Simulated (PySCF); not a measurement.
PySCF input for GeH7NSSi, SMILES N[SiH2][S][GeH3], PBE/def2-TZVP. The structure is a stationary point at B3LYP-D3(BJ)/def2-SVP. The structure was generated by enumeration, and PubChem lists no compound with its InChIKey, so it may never have been made. One conformer was computed; it need not be the lowest.

```python
import numpy as np
from pyscf import gto, scf, dft, lo
from pyscf.data import radii
from pyscf.prop.polarizability import rks as pol

mol = gto.M(
    atom='''
    Si   -1.37836891   -0.94418710   -0.92632339
    N    -2.22997999   -0.75914981    0.56473123
    S     0.20767338    0.50489964   -1.24638711
    Ge    1.10510546    0.42149046    0.81099238
    H    -2.27367007   -0.74096396   -2.09605410
    H    -0.83006190   -2.32716724   -0.89584260
    H    -2.68421923    0.11118526    0.82256516
    H    -1.95834701   -1.29665849    1.38106735
    H     2.52879901    0.99286407    0.68616052
    H     1.15502616   -1.04050345    1.30426292
    H     0.28334858    1.26782315    1.80368745
    ''',
    basis='def2-TZVP',
    charge=0,
    spin=0,
    max_memory=1600,
    verbose=4,
)
mf = dft.RKS(mol, xc='pbe').density_fit(auxbasis='def2-universal-jkfit')
mf.grids.level = 3
mf.conv_tol = 1e-10
mf.max_cycle = 100
mf.kernel()
mf.analyze()

# [left out here: the lines that compute and print the populations, bond orders, multipoles, ESP charges and polarizability]
```

Output:

```
PySCF version 2.14.0

[INPUT] verbose = 4
[INPUT] num. atoms = 11
[INPUT] num. electrons = 76
[INPUT] charge = 0
[INPUT] spin (= nelec alpha-beta = 2S) = 0
[INPUT] symmetry False subgroup None
[INPUT] Mole.unit = angstrom
[INPUT] Symbol           X                Y                Z      unit          X                Y                Z       unit  Magmom
[INPUT]  1 Si    -1.378368910000  -0.944187100000  -0.926323390000 AA   -2.604739738515  -1.784255029347  -1.750497509879 Bohr   0.0
[INPUT]  2 N     -2.229979990000  -0.759149810000   0.564731230000 AA   -4.214051444360  -1.434585228416   1.067187358689 Bohr   0.0
[INPUT]  3 S      0.207673380000   0.504899640000  -1.246387110000 AA    0.392445811563   0.954122039991  -2.355330283088 Bohr   0.0
[INPUT]  4 Ge     1.105105460000   0.421490460000   0.810992380000 AA    2.088346658161   0.796501533517   1.532553487309 Bohr   0.0
[INPUT]  5 H     -2.273670070000  -0.740963960000  -2.096054100000 AA   -4.296613729921  -1.400218952573  -3.960968191272 Bohr   0.0
[INPUT]  6 H     -0.830061900000  -2.327167240000  -0.895842600000 AA   -1.568589657436  -4.397708729660  -1.692897164718 Bohr   0.0
[INPUT]  7 H     -2.684219230000   0.111185260000   0.822565160000 AA   -5.072439202991   0.210109690489   1.554422872009 Bohr   0.0
[INPUT]  8 H     -1.958347010000  -1.296658490000   1.381067350000 AA   -3.700739505761  -2.450329423192   2.609839051079 Bohr   0.0
[INPUT]  9 H      2.528799010000   0.992864070000   0.686160520000 AA    4.778737552971   1.876241171221   1.296655460289 Bohr   0.0
[INPUT] 10 H      1.155026160000  -1.040503450000   1.304262920000 AA    2.182683109108  -1.966266552165   2.464699713226 Bohr   0.0
[INPUT] 11 H      0.283348580000   1.267823150000   1.803687450000 AA    0.535451213984   2.395838527883   3.408475294815 Bohr   0.0

nuclear repulsion = 434.878996885854
number of shells = 81
number of NR pGTOs = 328
number of NR cGTOs = 195
basis = def2-TZVP
ecp = {}


[...]
MO #144 energy= 2.05794873898371   occ= 0
MO #145 energy= 2.0932705361301    occ= 0
MO #146 energy= 2.13875460761925   occ= 0
MO #147 energy= 2.19179351177987   occ= 0
MO #148 energy= 2.23218062931482   occ= 0
MO #149 energy= 2.23790495753179   occ= 0
MO #150 energy= 2.26336236736355   occ= 0
MO #151 energy= 2.28248279644402   occ= 0
MO #152 energy= 2.32665959603895   occ= 0
MO #153 energy= 2.36878529120343   occ= 0
MO #154 energy= 2.376015557972     occ= 0
MO #155 energy= 2.418297468907     occ= 0
MO #156 energy= 2.46480871882277   occ= 0
MO #157 energy= 2.49590051206225   occ= 0
MO #158 energy= 2.53308229730137   occ= 0
MO #159 energy= 2.54129734123492   occ= 0
MO #160 energy= 2.5584896007775    occ= 0
MO #161 energy= 2.63249095642338   occ= 0
MO #162 energy= 2.65776091085419   occ= 0
MO #163 energy= 2.70719414121714   occ= 0
MO #164 energy= 2.756011932631     occ= 0
MO #165 energy= 2.76250947497413   occ= 0
MO #166 energy= 2.81368735916278   occ= 0
MO #167 energy= 2.86381524480928   occ= 0
MO #168 energy= 2.88318826407332   occ= 0
MO #169 energy= 3.07359376285408   occ= 0
MO #170 energy= 3.17466208290769   occ= 0
MO #171 energy= 3.98160782476988   occ= 0
MO #172 energy= 4.03129600418581   occ= 0
MO #173 energy= 4.1714599705018    occ= 0
MO #174 energy= 4.1987044045356    occ= 0
MO #175 energy= 4.20998011756807   occ= 0
MO #176 energy= 4.22142087347138   occ= 0
MO #177 energy= 4.32205723856197   occ= 0
MO #178 energy= 4.43809160025867   occ= 0
MO #179 energy= 4.56383048053996   occ= 0
MO #180 energy= 4.62974223602272   occ= 0
MO #181 energy= 4.73213224751053   occ= 0
MO #182 energy= 4.88062060814344   occ= 0
MO #183 energy= 4.91583832857507   occ= 0
MO #184 energy= 5.17164897550989   occ= 0
MO #185 energy= 5.44947557669406   occ= 0
MO #186 energy= 5.55193444788165   occ= 0
MO #187 energy= 6.06724595241046   occ= 0
MO #188 energy= 6.13452118948091   occ= 0
MO #189 energy= 6.42932342295055   occ= 0
MO #190 energy= 8.73552829292986   occ= 0
MO #191 energy= 8.95408196154755   occ= 0
MO #192 energy= 9.01513113439236   occ= 0
MO #193 energy= 11.0309897257392   occ= 0
MO #194 energy= 18.5246240698116   occ= 0
MO #195 energy= 31.384854446372    occ= 0
 ** Mulliken pop on meta-lowdin orthogonal AOs  **
 ** Mulliken pop  **
pop of  0 Si 1s           1.99998
pop of  0 Si 2s           1.99957
pop of  0 Si 3s           1.04378
pop of  0 Si 4s           0.00430
pop of  0 Si 5s           0.00030
pop of  0 Si 2px          1.99979
pop of  0 Si 2py          1.99979
pop of  0 Si 2pz          1.99980
pop of  0 Si 3px          0.73356
pop of  0 Si 3py          0.78611
pop of  0 Si 3pz          0.69481
pop of  0 Si 4px          0.01055
pop of  0 Si 4py          0.01026
pop of  0 Si 4pz          0.00835
pop of  0 Si 5px          0.00071
pop of  0 Si 5py          0.00045
pop of  0 Si 5pz          0.00123
pop of  0 Si 6px          0.00009
pop of  0 Si 6py          0.00007
pop of  0 Si 6pz          0.00017
pop of  0 Si 3dxy         0.00829
pop of  0 Si 3dyz         0.00644
pop of  0 Si 3dz^2        0.01140
pop of  0 Si 3dxz         0.01083
pop of  0 Si 3dx2-y2      0.01262
pop of  0 Si 4dxy         0.00166
pop of  0 Si 4dyz         0.00061
pop of  0 Si 4dz^2        0.00193
pop of  0 Si 4dxz         0.00348
pop of  0 Si 4dx2-y2      0.00153
pop of  0 Si 4f-3         0.00072
pop of  0 Si 4f-2         0.00037
pop of  0 Si 4f-1         0.00017
pop of  0 Si 4f+0         0.00031
pop of  0 Si 4f+1         0.00120
pop of  0 Si 4f+2         0.00021
pop of  0 Si 4f+3         0.00058
pop of  1 N 1s            1.99989
pop of  1 N 2s            1.32716
pop of  1 N 3s            0.00181
pop of  1 N 4s            0.00200
pop of  1 N 5s            0.00015
pop of  1 N 2px           1.61553
pop of  1 N 2py           1.38187
pop of  1 N 2pz           1.33971
pop of  1 N 3px           0.01869
pop of  1 N 3py           0.00746
pop of  1 N 3pz           0.00201
pop of  1 N 4px           0.00086
pop of  1 N 4py           0.00063
pop of  1 N 4pz           0.00095
pop of  1 N 3dxy          0.00158
pop of  1 N 3dyz          0.00045
pop of  1 N 3dz^2         0.00114
pop of  1 N 3dxz          0.00154
pop of  1 N 3dx2-y2       0.00116
pop of  1 N 4dxy          0.00015
pop of  1 N 4dyz          0.00018
pop of  1 N 4dz^2         0.00026
pop of  1 N 4dxz          0.00021
pop of  1 N 4dx2-y2       0.00010
pop of  1 N 4f-3          0.00016
pop of  1 N 4f-2          0.00031
pop of  1 N 4f-1          0.00038
pop of  1 N 4f+0          0.00021
pop of  1 N 4f+1          0.00048
pop of  1 N 4f+2          0.00023
pop of  1 N 4f+3          0.00037
pop of  2 S 1s            1.99999
pop of  2 S 2s            1.99962
pop of  2 S 3s            1.75138
pop of  2 S 4s            0.00189
pop of  2 S 5s            0.00023
pop of  2 S 2px           1.99984
pop of  2 S 2py           1.99985
pop of  2 S 2pz           1.99982
pop of  2 S 3px           1.51405
pop of  2 S 3py           1.66020
pop of  2 S 3pz           1.42319
pop of  2 S 4px           0.00440
pop of  2 S 4py           0.00310
pop of  2 S 4pz           0.00235
pop of  2 S 5px           0.00056
pop of  2 S 5py           0.00058
pop of  2 S 5pz           0.00031
pop of  2 S 6px           0.00021
pop of  2 S 6py           0.00021
pop of  2 S 6pz           0.00013
pop of  2 S 3dxy          0.00659
pop of  2 S 3dyz          0.00462
pop of  2 S 3dz^2         0.00792
pop of  2 S 3dxz          0.00516
pop of  2 S 3dx2-y2       0.00248
pop of  2 S 4dxy          0.00028
pop of  2 S 4dyz          0.00042
pop of  2 S 4dz^2         0.00026
pop of  2 S 4dxz          0.00020
pop of  2 S 4dx2-y2       0.00032
pop of  2 S 4f-3          0.00049
pop of  2 S 4f-2          0.00031
pop of  2 S 4f-1          0.00014
pop of  2 S 4f+0          0.00010
pop of  2 S 4f+1          0.00045
pop of  2 S 4f+2          0.00009
pop of  2 S 4f+3          0.00053
pop of  3 Ge 1s           1.99998
pop of  3 Ge 2s           1.99965
pop of  3 Ge 3s           1.99891
pop of  3 Ge 4s           1.19515
pop of  3 Ge 5s           0.00418
pop of  3 Ge 6s           0.00114
pop of  3 Ge 2px          1.99995
pop of  3 Ge 2py          1.99995
pop of  3 Ge 2pz          1.99995
pop of  3 Ge 3px          1.99981
pop of  3 Ge 3py          1.99982
pop of  3 Ge 3pz          1.99979
pop of  3 Ge 4px          0.86064
pop of  3 Ge 4py          0.88893
pop of  3 Ge 4pz          0.71769
pop of  3 Ge 5px          0.00783
pop of  3 Ge 5py          0.00817
pop of  3 Ge 5pz          0.00933
pop of  3 Ge 6px          0.00019
pop of  3 Ge 6py          0.00018
pop of  3 Ge 6pz          0.00021
pop of  3 Ge 3dxy         1.99885
pop of  3 Ge 3dyz         1.99886
pop of  3 Ge 3dz^2        1.99884
pop of  3 Ge 3dxz         1.99888
pop of  3 Ge 3dx2-y2      1.99870
pop of  3 Ge 4dxy         0.00218
pop of  3 Ge 4dyz         0.00344
pop of  3 Ge 4dz^2        0.00312
pop of  3 Ge 4dxz         0.00313
pop of  3 Ge 4dx2-y2      0.00293
pop of  3 Ge 5dxy         0.00113
pop of  3 Ge 5dyz         0.00127
pop of  3 Ge 5dz^2        0.00124
pop of  3 Ge 5dxz         0.00149
pop of  3 Ge 5dx2-y2      0.00105
pop of  3 Ge 6dxy         0.00073
pop of  3 Ge 6dyz         0.00045
pop of  3 Ge 6dz^2        0.00071
pop of  3 Ge 6dxz         0.00035
pop of  3 Ge 6dx2-y2      0.00072
pop of  3 Ge 4f-3         0.00063
pop of  3 Ge 4f-2         0.00032
pop of  3 Ge 4f-1         0.00026
pop of  3 Ge 4f+0         0.00051
pop of  3 Ge 4f+1         0.00094
pop of  3 Ge 4f+2         0.00037
pop of  3 Ge 4f+3         0.00010
pop of  4 H 1s            1.08047
pop of  4 H 2s            0.00389
pop of  4 H 3s            0.00098
pop of  4 H 2px           0.00150
pop of  4 H 2py           0.00020
pop of  4 H 2pz           0.00225
pop of  5 H 1s            1.08822
pop of  5 H 2s            0.00352
pop of  5 H 3s            0.00100
pop of  5 H 2px           0.00083
pop of  5 H 2py           0.00304
pop of  5 H 2pz           0.00009
pop of  6 H 1s            0.74843
pop of  6 H 2s            0.00505
pop of  6 H 3s            0.00410
pop of  6 H 2px           0.00125
pop of  6 H 2py           0.00079
pop of  6 H 2pz           0.00021
pop of  7 H 1s            0.74568
pop of  7 H 2s            0.00483
pop of  7 H 3s            0.00410
pop of  7 H 2px           0.00126
pop of  7 H 2py           0.00067
pop of  7 H 2pz           0.00045
pop of  8 H 1s            1.02536
pop of  8 H 2s            0.00400
pop of  8 H 3s            0.00048
pop of  8 H 2px           0.00171
pop of  8 H 2py           0.00032
pop of  8 H 2pz           0.00010
pop of  9 H 1s            1.04188
pop of  9 H 2s            0.00383
pop of  9 H 3s            0.00074
pop of  9 H 2px           0.00006
pop of  9 H 2py           0.00188
pop of  9 H 2pz           0.00024
pop of  10 H 1s           1.04106
pop of  10 H 2s           0.00399
pop of  10 H 3s           0.00073
pop of  10 H 2px          0.00078
pop of  10 H 2py          0.00070
pop of  10 H 2pz          0.00079
 [note: PySCF takes these on meta-Lowdin orbitals]
 ** Mulliken atomic charges  **
charge of    0Si =      0.64398
charge of    1N =     -0.70763
charge of    2S =     -0.39224
charge of    3Ge =      0.28732
charge of    4H =     -0.08928
charge of    5H =     -0.09670
charge of    6H =      0.24017
charge of    7H =      0.24301
charge of    8H =     -0.03197
charge of    9H =     -0.04862
charge of   10H =     -0.04804
Dipole moment(X, Y, Z, Debye): -0.53170, -0.15420,  2.14985
Mulliken charges [ 3.037e-01 -5.659e-01 -3.334e-01  1.443e-01 -1.880e-02 -2.180e-02
  2.335e-01  2.347e-01  1.760e-02  6.500e-03 -4.000e-04] spin [0. 0. 0. 0. 0. 0. 0. 0. 0. 0. 0.]
lowdin charges [-0.1116 -0.257   0.1768  0.1131 -0.0331 -0.0344  0.1571  0.1581 -0.053
 -0.0554 -0.0607] spin [0. 0. 0. 0. 0. 0. 0. 0. 0. 0. 0.]
meta_lowdin charges [ 0.644  -0.7076 -0.3922  0.2873 -0.0893 -0.0967  0.2402  0.243  -0.032
 -0.0486 -0.048 ] spin [0. 0. 0. 0. 0. 0. 0. 0. 0. 0. 0.]
IAO charges [ 0.7784 -0.8351 -0.4181  0.3751 -0.1167 -0.1258  0.2731  0.2758 -0.0567
 -0.0749 -0.0749] spin [0. 0. 0. 0. 0. 0. 0. 0. 0. 0. 0.]
bond order Si1-N2: Mayer 1.182, Wiberg (Lowdin) 1.579
bond order Si1-S3: Mayer 1.119, Wiberg (Lowdin) 1.535
bond order Si1-Ge4: Mayer 0.058, Wiberg (Lowdin) 0.221
bond order S3-Ge4: Mayer 1.022, Wiberg (Lowdin) 1.470
bond order Si1-H5: Mayer 0.932, Wiberg (Lowdin) 0.933
bond order Si1-H6: Mayer 0.930, Wiberg (Lowdin) 0.929
bond order N2-H7: Mayer 0.915, Wiberg (Lowdin) 0.955
bond order Si1-H8: Mayer 0.023, Wiberg (Lowdin) 0.100
bond order N2-H8: Mayer 0.915, Wiberg (Lowdin) 0.952
bond order Ge4-H9: Mayer 0.918, Wiberg (Lowdin) 0.967
bond order Ge4-H10: Mayer 0.905, Wiberg (Lowdin) 0.961
bond order Ge4-H11: Mayer 0.910, Wiberg (Lowdin) 0.973
dipole / D [-0.5317 -0.1542  2.1499] traceless quadrupole (Buckingham) / D A [[ 0.9068 -1.61   -1.397 ]
 [-1.61   -1.2665  0.0925]
 [-1.397   0.0925  0.3597]]
ESP charges [ 0.4487 -0.9295 -0.2712  0.1182 -0.0436 -0.0696  0.3909  0.3814  0.0125
 -0.0165 -0.0213]
Isotropic polarizability 87.5530453831
Polarizability anisotropy 13.7875047987
 [note: both in bohr^3. PySCF takes this anisotropy from the diagonal elements only, so it depends on the molecule's orientation; the off-diagonal elements (xy 12.30, xz 8.93, yz 2.31) make the true, rotation-invariant anisotropy much larger]
```

Self-consistency was reached.

Cost: around 100 core-seconds (rough).
